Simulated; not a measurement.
All-electron atom: Pa25+ in [Kr] 4d10 4f14 5s2 5p4. All-electron calculation, Dirac Kohn-Sham, exchange-only B88, spin-unpolarised, spherical densities, point nucleus; open shells are shared between the two j in proportion to 2j + 1. Program: a radial shooting solver on a logarithmic mesh with Libxc functionals.

Spin-orbit splittings of the eigenvalues, e(l+1/2) - e(l-1/2), with zeta = 2 splitting/(2l+1) and mean radii in bohr:

shell  occ.  splitting (eV)  zeta (eV)  <r> j=l-1/2  <r> j=l+1/2
2p        6            3630       2420      0.04658      0.05668
3p        6           835.8      557.2       0.1404       0.1586
3d       10           170.8      68.31       0.1368       0.1421
4p        6           219.6      146.4       0.3222       0.3575
4d       10           40.96      16.38       0.3534       0.3638
4f       14           10.82      3.093       0.3500       0.3549
5p        4           63.64      42.42       0.6571       0.7122
5d        0           11.61      4.645       0.7499       0.7649
5f        0           2.878     0.8223       0.8297       0.8358
6p        0           27.26      18.17        1.125        1.196

Run time: the run behind this took 0.16 s of wall time on one thread (processor not recorded).
